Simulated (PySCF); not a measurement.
Ionisation energy of No⁷⁶⁺ by level of theory

No⁷⁶⁺ [Ar] 3d8 (3F) → No⁷⁷⁺ [Ar] 3d7 (4F), as a difference of total energies. Calculation: PySCF 2.14, in an even-tempered Gaussian basis (16 s from 27 bohr⁻², ratio 2.5; 13 p from 35 bohr⁻², ratio 2.5; 7 d from 35 bohr⁻², ratio 2.5; 4 f from 130 bohr⁻², ratio 2.7; 3 g from 200 bohr⁻², ratio 2.7); scalar relativity by spin-free X2C-1e. Correlated levels: outer shells: [Ne] frozen; virtual orbitals above 40 to 60 times the deepest correlated orbital energy dropped. The calculations carry no spin-orbit coupling.

| method | ionisation energy (eV) |
| --- | --- |
| UHF | 10190.4 |
| LDA | 10188.3 |
| PBE | 10188.9 |
| PBE0 | 10189.9 |
| r2SCAN | 10192.4 |
| B97-3 | 10190.3 |
| revPBE | 10188.9 |
| MP2 (outer shells) | 10192.0 |
| SCS-MP2 (outer shells) | 10191.9 |

Spin-orbit coupling is strong in these open shells (close to jj coupling). The scalar numbers leave it out and a first-order estimate fails, so it can dominate the gap to the real levels.

Breit and QED terms and the two-electron picture change are absent.

For comparison: 10060 ± 110 eV (theoretical estimate listed by NIST; NIST Atomic Spectra Database, ionization energies).
